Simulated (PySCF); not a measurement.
Isomers of [C6H6N]- (charge -1), one GFN2-xTB conformer each. Single-point energies are computed at PBE0/pcSseg-1 (PySCF, gas phase, no added dispersion term), electronic only.

Question: Rank them by PBE0/pcSseg-1 energy, lowest first (kcal/mol).
A. `[CH3:1][CH2:2][C:3]#[C:4][CH-:5][C:6]#[N:7]` (charge -1) with C1–C2–C3–C4 3°
B. `[CH2:1]=[N:2][c-:3]1[cH:4][cH:5][cH:6][cH:7]1` (charge -1) with C1–N2–C3–C4 180°
C. `[CH2:1]=[CH:2][c:3]1[cH:4][cH:5][n-:6][cH:7]1` (charge -1) with C1–C2–C3–C4 0°

Answer: C (0.0), B (14.0), A (33.9).

GFN2-xTB itself gives, in the same order: 0.0, 9.4, 47.6. Both levels put the same isomer lowest; measured from each level's own lowest isomer, the values differ by up to 13.7 kcal/mol (CCC#C[CH-]C#N: 47.6 against 33.9).

Cost: 3 timed runs behind this (PBE0/pcSseg-1 NMR shielding; inputs of 13 atoms) took 14 to 36 s of wall time each, on one thread of AMD EPYC 7R43 or Arm Neoverse V1. The hosts were shared with other jobs.
